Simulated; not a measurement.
The numbers below are computed, except where a source is named.
Task: Valence configurations of the curium ion Cm2+ (all share [Rn]). Code: a radial shooting solver on a logarithmic mesh with Libxc functionals. Model: scalar-relativistic Kohn-Sham, PBE, spin-polarised, spherical densities, point nucleus; open shells are filled with parallel spins first (spin-orbit coupling, left out, can overturn this in heavy ions). Order these by energy: 5f7 7p1; 5f6.5 7s0.5 7p1; 5f6 7s2; 5f6.5 7p1.5; 5f5 7s1 7p2; 5f8; 5f7.5 7p0.5; 5f7 7s1; 5f7 6d1; 5f7.5 7s0.5.

Result: From the lowest, in eV above it: 5f8 0.000; 5f7.5 7s0.5 0.116; 5f7 7s1 0.946; 5f7 6d1 1.985; 5f7.5 7p0.5 2.828; 5f7 7p1 6.690; 5f6 7s2 10.792; 5f6.5 7s0.5 7p1 10.810; 5f6.5 7p1.5 13.827; 5f5 7s1 7p2 36.473. NIST lists [Rn] 5f8 as the ground configuration; this level of theory agrees among the configurations tried. The energies are those of spherical high-spin densities, not of single terms.

Cost: 10 timed runs behind this took 0.47 to 0.5 s of wall time each (median 0.49 s), on one thread (processor not recorded).
